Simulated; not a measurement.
```yaml
crystal:
  periodic: [false, false, false]
  atoms:
    - {symbol: Al, position_ang: [-0.000014, -0.000006, -0.000006]}
    - {symbol: F, position_ang: [0.988095, -0.016518, 0.009241]}
    - {symbol: F, position_ang: [-0.559619, 1.008005, -0.012058]}
    - {symbol: F, position_ang: [-0.508409, -0.988728, 0.002816]}
basis:
  gaussian: {orbitals: def2-TZVPP, fitting: {mean_field: cc-pVTZ-jkfit}}
hamiltonian: {xc: {name: wB97X}}
scf: {omitted_lower_state_checks: [starts]}
```

```sh
$ dft run in.yaml --threads 2 --pin off --events-out ev --progress --plain --max-ram 4352MiB
```

Output, abridged:

```
Functional definition: wB97X
358 factors; integrals over basis functions are off by at most 8.3e-1 eV
358 factors; integrals over basis functions are off by at most 1.5e-6 eV
mean field evaluation 1: about -14691.8957 eV, gradient 9.6e1 eV
mean field evaluation 2: about -14694.4200 eV, gradient 8.4e1 eV
mean field evaluation 4: about -14701.9429 eV, gradient 8.4e-1 eV
mean field evaluation 8: about -14701.9466 eV, gradient 2.0e-2 eV
mean field -14701.94656692 eV, -540.2865709969 hartree, gradient 3.9e-5 eV, S^2 0.000000; 0 other end points of the search recorded, 0 dependent functions left out
reference -14701.94653291 eV, -540.2865697471 hartree; 20, 20 occupied and 115, 115 virtual orbitals, 358 factors
Total energy: -14701.94653291 eV, -540.2865697471 hartree
Checks for a lower state left out: starts
```

Q: What is wrong with this run?

A: The geometry is squeezed to about two thirds of its size. The run converged. The result belongs to that input, not to the species as meant.

The calculation behind this (4 atoms in its input) needed 3.1 s (wall time) on 2 threads of AMD EPYC 7R43. The host was shared, and the program was a development build.
